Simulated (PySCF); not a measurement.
BiMe2Ph: computed shieldings and shifts

BiMe2Ph, C8H11Bi, point group C1.

Cartesian coordinates in Å; atom numbers follow the order of the lines, from 1:
```xyz
20

Bi    0.7312    1.2266    1.6565
C     2.6241    1.1589    0.4029
H     3.2504    2.0292    0.6448
H     2.3579    1.1798   -0.6628
H     3.1745    0.2349    0.6274
C    -0.1616    2.8822    0.3836
H    -0.1288    2.5851   -0.6735
H     0.4222    3.8023    0.5284
H    -1.2036    3.0555    0.6858
C    -0.2781   -0.4308    0.4880
C    -0.9278   -1.4546    1.1851
C    -1.5602   -2.4943    0.5002
C    -1.5480   -2.5199   -0.8929
C    -0.9026   -1.5037   -1.5976
C    -0.2724   -0.4665   -0.9101
H    -0.9476   -1.4517    2.2799
H    -2.0645   -3.2874    1.0587
H    -2.0420   -3.3323   -1.4315
H    -0.8895   -1.5190   -2.6908
H     0.2289    0.3200   -1.4828
```

GIAO calculations in PySCF 2.14.0 with density-fitted response routines on the PBE0-D3(BJ)/def2-SVP structure: isolated species, scalar relativity only through the core potential, equivalent atoms averaged; basis pcSseg-1 (def2-TZVP on Bi).

Q: Give the isotropic shieldings (ppm) with PBE0, wB97X-D.

A: 
```csv
atoms,environment,PBE0,wB97X-D
C10,"carbon bonded to 2 C, Bi",26.6,28.1
C11/C15,"carbon bonded to 2 C, H",44.3,43.3
C13,"carbon bonded to 2 C, H",50.7,49.8
C12/C14,"carbon bonded to 2 C, H",50.8,49.7
C2/C6,"carbon bonded to Bi, 3 H",174.5,176.3
H16/H20,hydrogen on a carbon bonded to 2 C,23.51,23.62
H17/H19,hydrogen on a carbon bonded to 2 C,23.85,23.95
H18,hydrogen on a carbon bonded to 2 C,23.86,23.96
H3/H4/H5/H7/H8/H9,hydrogen on a carbon bonded to Bi,30.50,30.68
HOMO–LUMO gap (eV),–,6.29,9.66
```

Q: And the chemical shifts, against references computed in the same way?

A: 
```tsv
atoms	nucleus, reference	PBE0	wB97X-D
C10	¹³C, TMS	157.8	156.4
C11/C15	¹³C, TMS	140.1	141.2
C13	¹³C, TMS	133.7	134.7
C12/C14	¹³C, TMS	133.7	134.8
C2/C6	¹³C, TMS	9.9	8.2
H16/H20	¹H, TMS	7.76	7.76
H17/H19	¹H, TMS	7.41	7.43
H18	¹H, TMS	7.41	7.42
H3/H4/H5/H7/H8/H9	¹H, TMS	0.76	0.70
```

Q: Which part of the shielding of C10 depends on the functional?

A: Diamagnetic: PBE0 258, wB97X-D 259 ppm; paramagnetic: PBE0 -232, wB97X-D -231 ppm.

Bi is described by an effective core potential, so it has no shielding of its own here; spin–orbit effects on the atoms bonded to it, which can be large, are absent, and the values of these neighbours are rough.

Wall times with 20 atoms in the input: PBE0/pcSseg-1 Bi:def2-TZVP NMR shielding, 66 s; wB97X-D/pcSseg-1 Bi:def2-TZVP NMR shielding, 69 s. They ran on one thread of Arm Neoverse V1. This isn't a like-for-like benchmark. The hosts were shared, so the times are rough.
